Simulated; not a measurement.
Consider the cleavage of the Si–Si bond: `C[SiH2][SiH2]Cl` + `N[SiH2]N` → `N[SiH2]N[SiH2]Cl` + `C[SiH3]`.

Gas-phase electronic energies from the program, PBE0-D4/def2-TZVP geometries. CBS: MP2 limit from def2 TZ/QZ plus the TZ coupled-cluster correction, frozen cores. This one scheme is used for every species. Functionals use def2-TZVPP. Each species was taken in one conformer, which may not be the lowest.

`C[SiH2][SiH2]Cl`:

Z-matrix (Å, degrees):
```
C
Si 1 1.873
H 1 1.092 2 110.9
H 1 1.092 2 110.3 3 -119.8
H 1 1.092 2 110.7 3 120.2
Si 2 2.339 1 110.4 3 62.3
H 2 1.491 1 111.2 3 -57.9
H 2 1.489 1 110.9 3 -178.1
Cl 6 2.071 2 107.9 1 53.6
H 6 1.485 2 113.2 1 172.5
H 6 1.487 2 112.4 1 -64.1
```

`N[SiH2]N`:

Z-matrix (Å, degrees):
```
Si
N 1 1.711
N 1 1.711 2 108.5
H 1 1.493 2 103.5 3 -125.0
H 1 1.493 2 117.1 3 116.6
H 2 1.006 1 120.5 3 150.7
H 2 1.007 1 121.6 3 -58.1
H 3 1.006 1 120.5 2 150.7
H 3 1.007 1 121.6 2 -58.1
```

`N[SiH2]N[SiH2]Cl`:

Cartesian coordinates in Å:
```
N -0.040 0.767 2.080
Si -0.879 0.025 0.790
N -0.175 0.453 -0.732
Si 0.630 -0.581 -1.824
Cl 2.597 -0.939 -1.285
H 0.926 0.560 2.277
H -0.533 1.079 2.899
H -2.278 0.507 0.924
H -0.859 -1.464 0.765
H -0.040 1.444 -0.886
H -0.033 -1.901 -1.846
H 0.685 0.050 -3.161
```

`C[SiH3]`:

Cartesian coordinates in Å:
```
C -0.109 0.911 -0.364
Si 0.097 -0.816 0.326
H 0.682 1.571 0.000
H -1.069 1.336 -0.065
H -0.067 0.901 -1.455
H 1.408 -1.392 -0.081
H -0.980 -1.713 -0.173
H 0.037 -0.799 1.812
```

```json
{"level": "B2PLYP", "ΔE (eV)": "-0.81"}
{"level": "MP2/CBS(def2)", "ΔE (eV)": "-0.85"}
```

(1) What does CCSD(T)/CBS give? (Best estimate.)

Largest T1 diagnostic among the species: 0.010.

Answers

(1) The program gave: -0.79 eV. The listed levels differ from it by -0.02, -0.06 eV.

In def2-TZVPP, CCSD(T) changes the Hartree–Fock value by +0.11 eV (the triples alone add +0.01 eV) and MP2 changes it by +0.05 eV. From PBE to PBE0 (25 % exact exchange), in def2-TZVPP and without D4, ΔE moves by −0.06 eV.

CCSD(T)/CBS has its own doubt, a few kJ/mol and more with outer-core shells, so smaller differences from it don't rank the levels.

Wall-clock times of runs on species here (8 to 12 atoms): PBE0-D4/def2-TZVPP single point (4 runs), 0.7 to 8.5 s each on 2 to 4 threads; CCSD(T)/def2-TZVPP single point (4 runs), 3.8 s to 4.6 min each on 2 to 4 threads, plus one NVIDIA H100 GPU for 2 of the runs; PBE0-D4/def2-TZVP relaxation (4 runs), 2.9 s to 3 min each on 2 to 4 threads; PBE0-D4/def2-TZVP vibrational analysis (3 runs), 18 s to 7.8 min each on 2 to 4 threads. They ran on various AMD EPYC and Arm Neoverse processors (where recorded). Some hosts and some GPUs were shared, and the program was a development build.
